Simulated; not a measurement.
Valence configurations of Cm+ (all share [Rn]). Method: scalar-relativistic Kohn-Sham, PBE, spin-unpolarised, spherical densities, finite nucleus; Fermi nuclear charge, rms radius 5.8153 fm; computed with a radial shooting solver on a logarithmic mesh with Libxc functionals. Energies are relative to 5f7 7s2; eigenvalues in eV.

valence,E (eV),e(5f),e(6d),e(7p),e(7s)
5f7 7s2,0.000,-14.601,-,-,-10.498
5f7.5 7s1.5,-1.582,-11.953,-,-,-9.811
5f5 7s2 7p2,29.336,-29.291,-,-8.500,-14.734
5f7 6d0.5 7s1.5,0.930,-13.899,-8.256,-,-10.178
5f7 6d2,4.050,-12.012,-7.070,-,-
5f6 7s2 7p1,11.644,-21.798,-,-7.269,-12.700
5f6.5 6d0.5 7s2,3.329,-16.622,-9.312,-,-10.838
5f7 6d1 7s1,1.917,-13.232,-7.837,-,-9.869
5f8 7s1,-2.223,-9.480,-,-,-9.124
5f7 7p2,9.545,-17.590,-,-7.281,-

NIST lists [Rn] 5f7 7s2 as the ground configuration; this level of theory puts 5f8 7s1 lower, by 2.223 eV. The energies are those of spherical spin-averaged densities, not of single terms.

Time and hardware: 10 timed runs behind this took 0.23 to 0.25 s of wall time each (median 0.25 s), on one thread of Arm Neoverse N1. The hosts were shared with other jobs, which can slow a run.
